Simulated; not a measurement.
Reactions of AlH5OSSi (`O[SiH]([AlH2])S`).

Program: an electronic-structure code. Geometries: PBE0-D4/def2-TZVP. ΔE: electronic, gas phase. CCSD(T)/CBS adds triple-zeta CCSD(T) − MP2 to the extrapolated MP2 energy (def2 sets, frozen cores). This one scheme is used for every species. Functionals use def2-TZVPP. Each species was taken in one conformer, which may not be the lowest. Close contacts that the SMILES don't draw, and that count in the energies: S···Al 2.49 Å in `O[SiH]([AlH2])S`; S···Al 2.53 Å in `F[SiH]([AlH2])S`; S···Al 2.51 Å in `CC[SiH]([AlH2])S`.

| reaction | CCSD(T)/CBS(def2) (kJ/mol) |
| --- | --- |
| `O[SiH]([AlH2])S` + `NN([SiH3])[SiH3]` → `[AlH2][N]([SiH3])[SiH3]` + `N[SiH](O)S` | -359 |
| `O[SiH]([AlH2])S` + H₂ → `O[SiH2]S` + `[AlH3]` | -15 |
| `O[SiH]([AlH2])S` + H₂ → `O[SiH2][AlH2]` + H₂S | 62 |
| `O[SiH]([AlH2])S` + H–F → `F[SiH]([AlH2])S` + H₂O | -34 |
| `O[SiH]([AlH2])S` → `[AlH2][O][SiH2]S` | ? |
| `O[SiH]([AlH2])S` + `CC` → `CC[SiH]([AlH2])S` + H₂O | 91 |
| `O[SiH]([AlH2])S` + CH₃OH → `CO[SiH](O)S` + `[AlH3]` | -107 |
| `O[SiH]([AlH2])S` + `COB[SiH3]` → `CO[B]([AlH2])[SiH3]` + `O[SiH2]S` | ? |
| `O[SiH]([AlH2])S` + `CCl` → `O[SiH](S)CCl` + `[AlH3]` | ? |
| `O[SiH]([AlH2])S` + H₂ → `[AlH2][SiH2]S` + H₂O | 77 |

Q: Fill in the missing values. (Estimate.)

A: Computed: `O[SiH]([AlH2])S` → `[AlH2][O][SiH2]S`: -163.5 kJ/mol; `O[SiH]([AlH2])S` + `COB[SiH3]` → `CO[B]([AlH2])[SiH3]` + `O[SiH2]S`: +40.9 kJ/mol; `O[SiH]([AlH2])S` + `CCl` → `O[SiH](S)CCl` + `[AlH3]`: +3.7 kJ/mol.

Largest T1 diagnostic: 0.015, for `CO[B]([AlH2])[SiH3]`.

Wall-clock times of runs on species here (2 to 14 atoms): PBE0-D4/def2-TZVPP single point (22 runs), 0.05 to 6.5 s each; PBE0-D4/def2-TZVP relaxation (22 runs), 0.15 s to 2.1 min each; CCSD(T)/def2-TZVPP single point (22 runs), 0.1 s to 19 min each; PBE0-D4/def2-TZVP vibrational analysis (19 runs), 0.15 s to 3 min each. They ran on 2 to 4 threads of various AMD EPYC, Arm Neoverse and Intel Xeon processors (where recorded). Some hosts were shared, and the program was a development build.
